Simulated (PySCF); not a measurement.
Cl$_{3}$Si, charge +1, singlet, at a GFN2-xTB geometry (a state made from the parent by changing its charge). Base run: BLYP/6-31G* (PySCF).

Geometry (Å):
```xyz
4

Cl     1.8865    -0.4490    -0.0262
Si     0.0000     0.0000     0.0000
Cl    -1.3324    -1.4092    -0.0114
Cl    -0.5541     1.8582     0.0375
```
Charge +1, spin multiplicity 1.
All else is at PySCF's defaults.
Base energy -1669.79897 Eh.

The base run was repeated with changes; each row names its change, and settings that it needs were set with it.

| change | ΔE vs base (µEh) | SCF cycles | outcome |
|---|---|---|---|
| base | 0.0 | 8 | converged |
| diis_space = 12 | 0.0 | 8 | converged |
| conv_tol_grad = 1e-3 | 0.0 | 8 | converged |
| diis = off; damp = 0.6 (with mf.diis_start_cycle = 200; with mf.max_cycle = 150) | 0.0 | 15 | converged |
| init_guess = sap | 0.0 | 9 | converged |
| diis_space = 4 | 0.0 | 9 | converged |
| diis = off; damp = 0.3 (with mf.diis_start_cycle = 200; with mf.max_cycle = 150) | - | 150 | not converged |
| conv_tol_grad = 1e-7 | 0.0 | 10 | converged |
| init_guess = huckel | 0.0 | 10 | converged |
| DIIS = EDIIS | - | 50 | not converged |
| init_guess = 1e | 0.0 | 12 | converged |
| damp = 0.5; diis_start_cycle = 5 | 0.0 | 11 | converged |
| level_shift = 0.1 (with mf.max_cycle = 100) | 0.0 | 9 | converged |
